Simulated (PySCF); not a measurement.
## Steps of a relaxation of [Sm(CO)]3+

[Sm(CO)]3+ (singlet in the valence; each metal's 4f electrons, 5 of them, lie in its core potential, out of spins and levels). PySCF 2.14.0, RKS PBE0, Sm lcecp-1-SVP with ECP51, C def2-SVP, O def2-SVP; non-relativistic Hamiltonian with scalar-relativistic core potentials where named; density fitting; no spin-orbit coupling. Origin of the start: template. Columns: position (Å) and force (eV/Å). Energies are counted from the last step; some of the 7 steps are shown. Forces carry noise of the integration grid, about 0.01 to 0.03 eV/Å.

Run from Python with OMP_NUM_THREADS=2. Where DIIS fails, smearing, a level shift and second-order steps follow.
It took 7.7 s on 2 threads of Arm Neoverse V1, with other jobs on the host, from the converged density of the start.

```xyz
3
step 0  E = 0.281 eV
Sm    0.0000    0.0000   -0.4769     0.00    0.00   -1.89
C     0.0000    0.0000    1.9312     0.00    0.00    6.76
O     0.0000    0.0000    3.0812     0.00    0.00   -4.87
```

```xyz
3
step 2  E = 0.034 eV
Sm    0.0000    0.0000   -0.5430     0.00    0.00   -0.71
C     0.0000    0.0000    1.9825     0.00    0.00    1.03
O     0.0000    0.0000    3.0960     0.00    0.00   -0.32
```

```xyz
3
step 4  E = 0.000 eV
Sm    0.0000    0.0000   -0.6034     0.00    0.00   -0.06
C     0.0000    0.0000    2.0138     0.00    0.00    0.05
O     0.0000    0.0000    3.1250     0.00    0.00    0.01
```

**Question.** Where does the relaxation end?

**Answer.** It converges at step 6 in C∞v:
```xyz
3
step 6  E = 0
Sm    0.0000    0.0000   -0.6100
C     0.0000    0.0000    2.0171
O     0.0000    0.0000    3.1283
```

**Question.** How did the contacts change?

**Answer.** 
| contact | start (Å) | end (Å) |
| --- | --- | --- |
| Sm1–C2 (CO) | 2.408 | 2.627 |


An lcecp potential fixes the number of 4f electrons, so in runs with it no electron can move into or out of that shell.
